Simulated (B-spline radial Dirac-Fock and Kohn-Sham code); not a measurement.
## Diagram lines of No⁸⁸⁺

System: nobelium as No⁸⁸⁺, configuration [Ne] 3s2 3p2.

Method: ΔSCF Dirac-Fock with Breit, self-energy and vacuum polarisation, finite nucleus, configuration average. Computed with a radial finite-basis atomic code. A line energy is the difference of two single-hole energies; the list is a selection of electric-dipole transitions between resolved j subshells. No correlation.

```
 line  energy (eV)  wavelength (Å)
 K-L3     127871.1        0.096960
 K-L2     121312.4         0.10220
L2-M1      21940.1         0.56510
L3-M1      15381.4         0.80606
```
